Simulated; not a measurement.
Results of a calculation; reference values are marked as such.
Level of theory: scalar-relativistic Kohn-Sham, LDA (Slater exchange, VWN5 correlation), spin-polarised, spherical densities, finite nucleus; open shells are filled with parallel spins first (spin-orbit coupling, left out, can overturn this in heavy ions); Fermi nuclear charge, rms radius of each element as measured or else 0.836 A^(1/3) + 0.57 fm (a radial shooting solver on a logarithmic mesh with Libxc functionals). Response by self-consistent Sternheimer equations with the Hartree and adiabatic LDA kernel, the relativistic mass of each level held fixed and spin-orbit coupling left out. For heavy and open-shell atoms this level of theory can miss by tens of per cent. Estimate the static dipole polarisabilities of Nb3+ ([Kr] 4d2) and Cm+ ([Rn] 5f7 7s2) and the C6 coefficients of the three pairs.

Answer. alpha = 6.051 and 63.43 bohr^3; C6 = 26.30 (Nb3+-Nb3+), 121.2 (Nb3+-Cm+), 750.1 (Cm+-Cm+) hartree bohr^6.

Timing: of two timed runs behind this, the shorter needed 1.8 s of wall time and the longer 4.4 s, on one thread (processor not recorded).
